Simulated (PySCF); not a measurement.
**Calculated properties of `COC1=C(F)[C@@H]1F`**

C4H4F2O.
Atom-mapped SMILES: `[CH3:1][O:2][C:3]1=[C:4]([F:5])[C@@H:6]1[F:7]` (hydrogens: H8, H9, H10 on C1; H11 on C6)

Geometry (PBE0-D3(BJ)/def2-SVP, Å), atoms numbered from 1 in this order:
```xyz
11
C4H4F2O angstrom
C      1.777    0.260   -0.379
O      0.679    1.130   -0.159
C     -0.482    0.529   -0.014
C     -1.769    0.543    0.196
F     -2.875    1.207    0.404
C     -1.187   -0.779    0.022
F     -0.995   -1.610    1.109
H      2.679    0.884   -0.365
H      1.695   -0.241   -1.356
H      1.839   -0.499    0.417
H     -1.343   -1.421   -0.862
```

Among its groups: C=C double bond, ether, C–F bond and cyclopropene ring.

PBE0-D3(BJ)/def2-SVP geometry optimisation, gas phase (PySCF):

```
Point group                  : C1
Rotational constants A, B, C : 3.821, 1.981, 1.376 GHz
```

**wB97X-D/def2-SVPD ground state, ΔSCF and vertical TDDFT (core frozen in the response) (PySCF)**

```
Dipole moment                                                     : 2.97 D
HOMO energy                                                       : -9.22 eV
LUMO energy                                                       : 1.91 eV
HOMO–LUMO gap                                                     : 11.13 eV
Lowest singlet excitation                                         : 6.62 eV (187 nm, f = 0.024)
Strongest line among the 10 lowest singlet transitions            : S2 at 7.36 eV (168 nm, f = 0.150)
Lowest triplet excitation (Tamm–Dancoff)                          : 5.22 eV
Static isotropic polarisability                                   : 51.9 au
Vertical ionisation energy                                        : 9.63 eV
Electronic spatial extent ⟨r²⟩ about the centre of nuclear charge : 798 bohr²
```

From PBE0/pcSseg-1 ground state and GIAO shieldings, non-relativistic (PySCF):

```
Lowest Hirshfeld atomic charge                              : -0.15 e on F7
Highest Hirshfeld atomic charge                             : +0.06 e on H8
13C chemical shifts (computed TMS as zero) by class         : 116.1 (C4), 112.5 (C3), 74.5 (C6), 58.1 (C1) ppm
1H chemical shifts (computed TMS as zero) by class          : 5.17 (H11), 3.78 (H8/H9/H10) ppm
Isotropic shieldings of nuclei other than C and H, by class : 263 (O2), 315 (F7), 345 (F5) ppm
Mayer bond orders between heavy atoms                       : C1–O2 0.88, O2–C3 1.06, C3–C4 1.66, C4–F5 1.02, C4–C6 1.02, C6–F7 0.89, C6–C3 0.90
```

B3LYP/pcJ-1 indirect spin-spin coupling, non-relativistic, gas phase; spin–dipole term left out for some pairs (PySCF):

```
Largest of the computed one-bond spin–spin couplings (means over like bonds) : 19F–13C -496.6 (F5–C4), 19F–13C -324.2 (F7–C6), 13C–1H +217.7 (C6–H11), 13C–1H +151.9 (C1–H8 and 2 like it), 13C–13C +80.2 (C3–C4), 17O–13C +35.3 (O2–C3), 13C–13C +28.5 (C4–C6), 17O–13C +21.2 (O2–C1) Hz
```

Monoisotopic mass from the formula: 106.0230 u.

With B = h/(8π²I), that is 505.379 GHz u Å² over I, the principal moments of inertia are 132.2, 255.1 and 367.3 u Å² (most abundant isotopes); the inertial defect Ic − Ia − Ib is -20.0 u Å² (zero for a rigid planar frame, negative otherwise). The polarisability is 7.69 Å³ as a volume (1 au = 0.148185 Å³), or 0.96 au for each of the 54 electrons. The ΔSCF ionisation energy exceeds −ε(HOMO) by 0.41 eV with wB97X-D. The 10 singlets span 6.62 to 9.07 eV, and their oscillator strengths add up to 0.37. No computed singlet falls in the visible range (750 to 380 nm, 1.65 to 3.26 eV); S1 lies 3.36 eV above its blue end. The rotational constants make it an asymmetric top with κ = (2B − A − C)/(A − C) = -0.51, nearer the prolate limit (−1).

One conformer stands for the species.

Wall-clock times with 11 atoms in the input: PBE0/pcSseg-1 NMR shielding, 11 s; B3LYP/pcJ-1 indirect spin-spin coupling, 30 s; TDDFT wB97X-D/def2-SVPD, 42 s; PBE0-D3(BJ)/def2-SVP geometry optimisation, 46 s. They ran on one thread (processor not recorded). This isn't a like-for-like benchmark.
